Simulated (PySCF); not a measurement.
Broadened absorption spectrum of C3H10O2Si

Species: C3H10O2Si.
Z-matrix (Å and degrees, PBE0-D3(BJ)/def2-SVP geometry), rows numbered from 1:
```
C 
C   1  1.5161
C   2  1.5190  1  112.63
O   2  1.4149  1  107.93  3  -121.79
Si  4  1.6575  2  127.06  1  -151.55
O   5  1.6550  4  109.42  2   141.61
H   1  1.1009  2  110.06  3    60.48
H   1  1.1002  2  111.05  3   -59.83
H   1  1.0997  2  110.41  3   179.70
H   2  1.1094  1  108.59  3   120.10
H   3  1.1011  2  111.00  1   178.25
H   3  1.1010  2  110.02  1   -62.18
H   3  1.1006  2  111.15  1    58.09
H   5  1.4850  4  112.50  2  -102.56
H   5  1.4994  4  106.74  2    19.43
H   6  0.9618  5  116.27  4   -52.61
```

Computed, not measured: PySCF 2.14.0, density-fitted response routines, TDDFT PBE0/def2-SVPD, vertical, gas phase, core orbitals frozen in the response.

Broadening: Gaussians 0.25 eV wide at half height, area fixed by f = 4.319×10⁻⁹ ∫ε dν̃. The width is an assumption, not a result. The curve ends short of the highest state used, and states not computed would add to its high-energy end.

(λ (nm), ε (L mol⁻¹ cm⁻¹)): (152.5, 6063), (153.9, 4172), (155.2, 2641), (156.5, 2357), (157.9, 3084), (159.2, 3628), (160.6, 3328), (161.9, 2612), (163.2, 2055), (164.6, 1627), (165.9, 1165), (167.3, 669), (168.6, 434), (169.9, 517), (171.3, 876), (172.6, 1223), (174.0, 1329), (175.3, 1110), (176.6, 729), (178.0, 359), (179.3, 148), (180.7, 45), (182.0, 12), (183.3, 3)

Question: Locate the maxima and give the states behind the curve.

Answer: 174 nm (7.14 eV), ε about 1300, made up of S1 (100%); 159 nm (7.78 eV), ε about 3600, made up of S3 (93%) (ε in L mol⁻¹ cm⁻¹; maxima over ε = 5, shares over 10%). At its high-energy end, 8.13 eV, the curve is still rising (ε about 6100, from S5 and S6). The states used: S1 7.14 eV (f 0.012); S2 7.55 eV (f 0.013); S3 7.78 eV (f 0.031); S4 7.97 eV (f 0.0046); S5 8.09 eV (f 0.0062); S6 8.17 eV (f 0.052); S7 8.43 eV (f 0.048); S8 8.54 eV (f 0.034); S9 8.60 eV (f 0.0097); S10 8.73 eV (f 0.030).

Question: What would ε be at 7.78 eV, the highest of these maxima, with half the width (0.125 eV)?

Answer: About 6790 L mol⁻¹ cm⁻¹ against 3640, a factor of about 1.9; a lone state at its own centre would give exactly 2.

Question: Coming from long wavelengths, where does ε first pass 100 L mol⁻¹ cm⁻¹?

Answer: At about 180 nm (6.90 eV), 0.24 eV below S1.

All these states lie below the vertical ionisation energy of 10.07 eV (ΔSCF).

The run took 6.2 min (with the writing of density and orbital grids) on Arm Neoverse N1, one thread, no GPU, shared host, and the process peaked at 0.96 GiB of memory.

One conformer stands for the species.

Without π bonds the low states are Rydberg-like; a valence basis with one diffuse set may place them up to an eV too high.
